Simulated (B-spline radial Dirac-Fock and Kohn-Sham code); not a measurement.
Magnetic form factor of the 3d shell of Am⁶⁹⁺

System: Am⁶⁹⁺, configuration [Ar] 3d8.

Method: relativistic Hartree-Fock (Dirac-Fock) wave functions, averaged over the configuration. Computed with a radial B-spline solver. ⟨j_K⟩ is the integral of the 3d radial density with the spherical Bessel function j_K(4πsr), s = sin θ/λ.

```tsv
s (Å⁻¹)	⟨j0⟩	⟨j2⟩	⟨j4⟩
0	1.0000	0.0000	0.0000
0.05	0.9997	0.0001	0.0000
0.1	0.9986	0.0005	0.0000
0.15	0.9969	0.0012	0.0000
0.2	0.9945	0.0022	0.0000
0.25	0.9914	0.0034	0.0000
0.3	0.9877	0.0049	0.0000
0.35	0.9833	0.0067	0.0000
0.4	0.9782	0.0087	0.0000
0.45	0.9726	0.0109	0.0000
0.5	0.9662	0.0134	0.0001
0.6	0.9517	0.0191	0.0002
0.7	0.9349	0.0257	0.0003
0.8	0.9158	0.0330	0.0005
0.9	0.8947	0.0411	0.0007
1	0.8716	0.0498	0.0011
1.1	0.8468	0.0591	0.0016
1.2	0.8205	0.0688	0.0022
1.4	0.7639	0.0890	0.0039
1.6	0.7034	0.1098	0.0063
```

Radial moments of the shell: ⟨r²⟩ = 0.01865, ⟨r⁴⟩ = 0.0005860, ⟨r⁶⟩ = 2.785e-05 in powers of bohr.
